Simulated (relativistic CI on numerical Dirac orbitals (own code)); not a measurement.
# Rg92+: computed level list

These numbers are calculated, not measured: Dirac-Coulomb-Breit CI, orbitals from a KLI potential per configuration, QED by a radiative potential, unscaled Slater integrals (own radial code, finite nucleus).

CI space (outside the closed core [Ne]): 3s²3p⁶3d, 3s²3p⁵3d², 3s3p⁶3d², 3s²3p⁶4s, 3s²3p⁶4p, 3s²3p⁶4d, 3s²3p⁵3d4s, 3s²3p⁶4f, 3s²3p⁵3d4p, 3s²3p⁵3d4d, 3s²3p⁵3d4f, 3s²3p⁶5s, 3s3p⁶3d4s, 3s²3p⁶5p, 3s²3p⁶5d, 3s²3p⁶5f, 3s²3p⁶5g, 3s3p⁶3d4p, 3s3p⁶4s², 3p⁶3d²4p, 3s²3p⁵3d5s, 3p⁶3d³, 3p⁵3d⁴, 3p⁵3d³4s, 3p⁶3d²4s, 3p⁵3d²4s². Double excitations out of closed p, d and f shells are left out; levels of such configurations are missing from the list, as are those of other unlisted configurations, and high levels can miss mixing partners. These lack a partner that the ground configuration has and come out too high: 3s²3p⁵3d4p, 3s²3p⁵3d4d, 3s²3p⁵3d4f, 3s²3p⁵3d5s.

The lowest level is 3s²3p⁶3d ²D3/2, with 100 % of that term; Hund's rules for 3s²3p⁶3d give ²D with J = 3/2, in agreement.

```tsv
No.	Configuration	Term	J	E (10³ cm⁻¹)	%	Landé g	jj configuration (%)
1	3s²3p⁶3d	²D	3/2	0.0	100	0.766	3d3/2 (100)
2	3s²3p⁵3d²	⁴D°	3/2	3532.2	32	0.906	3p3/2^3 3d3/2^2 (100)
3	3s²3p⁵3d²	⁴D°	1/2	3608.8	73	0.190	3p3/2^3 3d3/2^2 (99)
4	3s²3p⁵3d²	⁴F°	5/2	3623.3	30	0.971	3p3/2^3 3d3/2^2 (100)
5	3s²3p⁵3d²	²G°	7/2	3626.9	36	0.993	3p3/2^3 3d3/2^2 (100)
6	3s²3p⁵3d²	²P°	3/2	3995.2	38	1.285	3p3/2^3 3d3/2^2 (100)
7	3s²3p⁶3d	²D	5/2	4056.9	100	1.170	3d5/2 (100)
8	3s²3p⁵3d²	⁴D°	5/2	7496.1	48	1.208	3p3/2^3 3d3/2 3d5/2 (100)
9	3s²3p⁵3d²	⁴G°	9/2	7527.7	69	1.141	3p3/2^3 3d3/2 3d5/2 (100)
10	3s²3p⁵3d²	⁴F°	7/2	7592.4	49	1.195	3p3/2^3 3d3/2 3d5/2 (100)
11	3s²3p⁵3d²	²H°	11/2	7659.5	77	1.100	3p3/2^3 3d3/2 3d5/2 (100)
12	3s²3p⁵3d²	⁴D°	3/2	7662.3	49	1.081	3p3/2^3 3d3/2 3d5/2 (100)
13	3s²3p⁵3d²	⁴P°	5/2	7674.9	40	1.201	3p3/2^3 3d3/2 3d5/2 (100)
14	3s²3p⁵3d²	²G°	7/2	7697.2	42	1.074	3p3/2^3 3d3/2 3d5/2 (100)
15	3s²3p⁵3d²	²S°	1/2	7811.1	37	1.588	3p3/2^3 3d3/2 3d5/2 (100)
16	3s²3p⁵3d²	²G°	7/2	7857.8	36	1.082	3p3/2^3 3d3/2 3d5/2 (100)
17	3s²3p⁵3d²	⁴D°	5/2	7888.7	51	1.238	3p3/2^3 3d3/2 3d5/2 (100)
18	3s²3p⁵3d²	²G°	9/2	7910.8	66	1.067	3p3/2^3 3d3/2 3d5/2 (100)
19	3s²3p⁵3d²	⁴S°	3/2	7951.0	39	1.453	3p3/2^3 3d3/2 3d5/2 (100)
20	3s²3p⁵3d²	²D°	3/2	8196.8	49	0.859	3p3/2^3 3d3/2 3d5/2 (100)
21	3s²3p⁵3d²	²F°	5/2	8255.0	80	0.874	3p3/2^3 3d3/2 3d5/2 (100)
22	3s²3p⁵3d²	²P°	1/2	8330.8	73	0.596	3p3/2^3 3d3/2 3d5/2 (99)
23	3s²3p⁵3d²	⁴G°	11/2	11561.2	77	1.201	3p3/2^3 3d5/2^2 (100)
24	3s²3p⁵3d²	²D°	5/2	11695.6	53	1.184	3p3/2^3 3d5/2^2 (100)
25	3s²3p⁵3d²	⁴F°	9/2	11712.3	53	1.186	3p3/2^3 3d5/2^2 (100)
26	3s²3p⁵3d²	²F°	7/2	11771.9	51	1.215	3p3/2^3 3d5/2^2 (100)
27	3s²3p⁵3d²	²P°	1/2	11882.5	60	1.062	3p3/2^3 3d5/2^2 (100)
28	3s²3p⁵3d²	²F°	7/2	12060.5	48	1.164	3p3/2^3 3d5/2^2 (100)
29	3s²3p⁵3d²	²P°	3/2	12203.8	50	1.251	3p3/2^3 3d5/2^2 (100)
30	3s²3p⁵3d²	²D°	5/2	12338.3	59	1.146	3p3/2^3 3d5/2^2 (100)
```

Energies count from the lowest computed level; ° marks odd parity. Filled j subshells are mostly left out of the jj labels.

The mean weight of the leading LS term, summed over parents, in these 30 levels is 56 %, and that of the leading jj configuration (from the same eigenvectors) 100 %, so jj coupling describes them better and the LS labels are nominal.

At this charge energies of transitions that change n are usually good to better than 1 %, and those within a shell (Δn = 0) to a few per cent.

LS names give the leading component of a level, which can be under half, so a name can repeat, a term be missing and a line seem to break the LS rules.

Timing: the run behind this took 1.5 s of wall time on one thread of Arm Neoverse V2. The host was shared with other jobs.
